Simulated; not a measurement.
C₁₄H₂₀, a nanocrystal cut from cubic diamond. Total charge 0; singlet. Geometry PBE-D4/def2-SVP, basis def2-TZVP.

```xyz
34

C    -1.7911   -0.9668    1.1095
C     0.9179    0.2153   -2.1311
C     0.2450   -1.4166   -0.3351
C    -1.1106    0.6662   -0.7086
C    -0.8505    1.2725    1.7408
C     1.1869    0.8259    0.2972
C     0.5033   -0.8073    2.1137
C    -0.5033    0.8074   -2.1138
C    -1.1871   -0.8259   -0.2972
C    -0.9180   -0.2154    2.1311
C     0.8505   -1.2726   -1.7408
C     1.7911    0.9666   -1.1095
C     1.1105   -0.6662    0.7085
C    -0.2452    1.4166    0.3351
H    -1.8636   -2.0415    1.3845
H    -2.8264   -0.5619    1.1193
H     1.3556    0.3180   -3.1472
H     0.1979   -2.4933   -0.0565
H    -2.1377    1.0952   -0.7001
H    -1.8676    1.7208    1.7629
H    -0.2357    1.8342    2.4773
H     1.8206    1.3703    1.0328
H     0.4758   -1.8789    2.4085
H     1.1445   -0.2858    2.8573
H    -1.1445    0.2863   -2.8575
H    -0.4754    1.8790   -2.4083
H    -1.8208   -1.3702   -1.0328
H    -1.3556   -0.3181    3.1472
H     0.2358   -1.8344   -2.4773
H     1.8676   -1.7208   -1.7627
H     2.8263    0.5615   -1.1190
H     1.8639    2.0413   -1.3846
H     2.1376   -1.0951    0.6998
H    -0.1981    2.4934    0.0566
```

| run | HOMO (eV) | LUMO (eV) |
| --- | --- | --- |
| A | -7.40 | 0.73 |
| B | -6.39 | 0.53 |
| C | -7.00 | 0.36 |
| D | -6.18 | -0.06 |
| E | -8.76 | 1.51 |

HSE06 is defined as in plane-wave codes, on full-range PBE exchange. Single mean-field runs in def2-TZVP are fitted with def2-universal-jkfit.

**Question.** The runs used CAM-B3LYP, HSE06, PBE, PBE0, r2SCAN. Estimate which is which.

**Answer.** A PBE0 (25 % exact exchange); B r2SCAN (0 % exact exchange); C HSE06 (range-separated); D PBE (0 % exact exchange); E CAM-B3LYP (range-separated). Exact exchange lowers occupied and raises empty levels; among semilocal functionals meta-GGAs tend to open the gap a little, and such runs are hard to tell apart. The gap grows from 6.12 eV (PBE) to 10.28 eV (CAM-B3LYP).

Run times: 5 timed runs behind this (inputs of 34 atoms) needed 7.5 to 16 s of wall time each (median 10 s), on one NVIDIA H100 GPU, with 2 threads of AMD EPYC 7R13. For example: PBE-D4/def2-TZVP single point, 7.5 s. Launch command: `dft run in.yaml --threads 2 --pin off --events-out ev --progress --plain --max-ram 32768MiB --backend cuda --devices 0, --max-vram 18GiB`. The hosts and some GPUs were shared, and the program was a development build.
